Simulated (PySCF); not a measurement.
**Radial density of Th (thorium, neutral)**

r2SCAN, [Rn] 6d2 7s2, high-spin 3F determinant. Calculation: PySCF 2.14, in cc-pVDZ-X2C (9s8p6d4f1g, 100 functions); scalar relativity by spin-free X2C-1e.

| r (bohr) | 4πr²ρ (e/bohr) | 4πr²(ρα − ρβ) |
| --- | --- | --- |
| 0.0184 | 112.9 | -0.0018 |
| 0.0310 | 153.3 | -0.0001 |
| 0.0521 | 167.0 | 0.0149 |
| 0.0876 | 142.5 | 0.0303 |
| 0.147 | 151.7 | 0.0003 |
| 0.248 | 107.1 | 0.0481 |
| 0.417 | 80.22 | 0.0013 |
| 0.701 | 35.84 | 0.1515 |
| 1.18 | 13.68 | -0.0273 |
| 1.98 | 5.749 | 0.6777 |
| 3.34 | 1.520 | 0.6118 |
| 5.61 | 0.3617 | 0.0647 |
| 9.44 | 0.007296 | -0.0021 |

Densities and radii are taken from the X2C orbitals without a picture-change correction, which distorts them close to the nucleus.

Spin-orbit coupling, absent here, splits the open shell strongly.

**Question.** Where is the radial spin density 4πr²(ρα − ρβ) most negative, and why is it negative at all?

**Answer.** Around r = 1.18 bohr, down to -0.0273 e/bohr: exchange with the open shell polarises the paired shells in an unrestricted calculation.
